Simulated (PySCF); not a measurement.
Species: `O=S(=O)(Cl)c1ccc(Cl)s1` (5-chlorothiophene-2-sulfonyl chloride). The columns A, B, C and D hold Mulliken, IAO, Hirshfeld and ESP-fitted charges (e) of one PBE0/pcSseg-1 density (PySCF), in a shuffled order. Coordinates in Å (GFN2-xTB); the density's dipole moment is (3.87, 0.43, -1.61) D.

```json
{"atom": "O1", "x": "-2.469", "y": "0.009", "z": "1.798", "A": "-0.828", "B": "-0.459", "C": "-0.361", "D": "-0.277"}
{"atom": "S2", "x": "-2.139", "y": "-0.100", "z": "0.418", "A": "+2.010", "B": "+1.107", "C": "+0.766", "D": "+0.506"}
{"atom": "O3", "x": "-2.689", "y": "-1.149", "z": "-0.372", "A": "-0.825", "B": "-0.456", "C": "-0.379", "D": "-0.272"}
{"atom": "Cl4", "x": "-2.685", "y": "1.651", "z": "-0.462", "A": "-0.264", "B": "-0.117", "C": "-0.111", "D": "-0.071"}
{"atom": "C5", "x": "-0.401", "y": "-0.043", "z": "0.213", "A": "-0.439", "B": "-0.620", "C": "-0.137", "D": "-0.076"}
{"atom": "C6", "x": "0.328", "y": "-0.542", "z": "-0.821", "A": "-0.136", "B": "+0.083", "C": "-0.064", "D": "-0.042"}
{"atom": "C7", "x": "1.703", "y": "-0.279", "z": "-0.670", "A": "-0.188", "B": "+0.076", "C": "-0.166", "D": "-0.068"}
{"atom": "C8", "x": "1.969", "y": "0.421", "z": "0.474", "A": "-0.168", "B": "-0.336", "C": "-0.093", "D": "-0.003"}
{"atom": "Cl9", "x": "3.499", "y": "0.929", "z": "1.010", "A": "+0.049", "B": "-0.003", "C": "+0.043", "D": "+0.013"}
{"atom": "S10", "x": "0.536", "y": "0.771", "z": "1.395", "A": "+0.411", "B": "+0.493", "C": "+0.145", "D": "+0.148"}
{"atom": "H11", "x": "-0.110", "y": "-1.079", "z": "-1.641", "A": "+0.193", "B": "+0.117", "C": "+0.169", "D": "+0.073"}
{"atom": "H12", "x": "2.459", "y": "-0.589", "z": "-1.367", "A": "+0.184", "B": "+0.114", "C": "+0.189", "D": "+0.068"}
```

**Question.** Which column most likely holds the ESP-fitted charges?

**Answer.** C. Σ q r misses the density's dipole by 0.06 D (C), 1.40 D (D), 1.43 D (B), 2.11 D (A). Charges fitted to the outside potential are the only set here that is tied to the molecule's multipoles.

**Question.** And the Hirshfeld charges?

**Answer.** D. The mean sizes are 0.135 e (D), 0.219 e (C), 0.332 e (B), 0.474 e (A), and Hirshfeld charges are commonly the smallest of these schemes.

As computed, A = IAO, B = Mulliken, C = ESP-fitted, D = Hirshfeld. Hydrogens on carbon: IAO +0.18 to +0.19, Mulliken +0.11 to +0.12, ESP-fitted +0.17 to +0.19, Hirshfeld +0.07 to +0.07 e.

The ESP scheme is a least-squares fit of atom-centred charges to the potential on four shells outside the van der Waals surface, with the total charge fixed. The Hirshfeld scheme weights the molecular density at each point by an atom's share of the summed free-atom densities.

Geometry: GFN2-xTB, one conformer, isolated molecule.

The values belong to the conformer `[O:1]=[S:2](=[O:3])([Cl:4])[c:5]1[cH:6][cH:7][c:8]([Cl:9])[s:10]1`: O1–S2–C5–C6 156°.

Timing: the PBE0/pcSseg-1 NMR shielding run behind this (12 atoms in its input) took 42 s (wall time) on one thread of Arm Neoverse V1, with a peak memory of 1 GiB. The host was shared, so the time is rough.
